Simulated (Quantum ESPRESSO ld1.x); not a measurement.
The numbers below are computed, except where a source is named.
Problem. Ac+, configuration [Rn] 7s2 (the NIST ground configuration). Level of theory: non-relativistic Kohn-Sham, revPBE, spin-unpolarised, spherical densities, point nucleus; relativity is left out, which matters for an element this heavy (ld1.x of Quantum ESPRESSO 7.5). Some entries of the table are withheld. Estimate them.

| orbital | occ. | eigenvalue (Ry) | <r> (bohr) | <1/r> (bohr^-1) |
|---|---|---|---|---|
| 1s | 2 | -6891.18 | 0.01699 | 88.45 |
| 2s | 2 | -1186.40 | 0.07123 | 20.94 |
| 2p | 6 | (1) | 0.06009 | 20.98 |
| 3s | 2 | -295.335 | 0.1778 | 8.215 |
| 3p | 6 | -275.908 | 0.1688 | 8.178 |
| 3d | 10 | -239.647 | 0.1465 | 8.124 |
| 4s | 2 | -72.9832 | 0.3822 | 3.690 |
| 4p | 6 | -64.1459 | 0.3824 | 3.611 |
| 4d | 10 | -47.7202 | 0.3805 | 3.454 |
| 4f | 14 | -25.0967 | 0.3719 | 3.199 |
| 5s | 2 | (2) | 0.8024 | 1.679 |
| 5p | 6 | -12.6991 | 0.8411 | 1.588 |
| 5d | 10 | -7.00258 | 0.9509 | 1.380 |
| 6s | 2 | (3) | 1.788 | 0.7192 |
| 6p | 6 | -2.01223 | 2.003 | 0.6379 |
| 7s | 2 | -0.61813 | 4.332 | 0.2867 |

Solution. 
(1) 2p eigenvalue (Ry): -1146.32
(2) 5s eigenvalue (Ry): -16.0048
(3) 6s eigenvalue (Ry): -2.92512

Time and hardware: the calculation behind this took 0.65 s of wall time on one thread (processor not recorded).
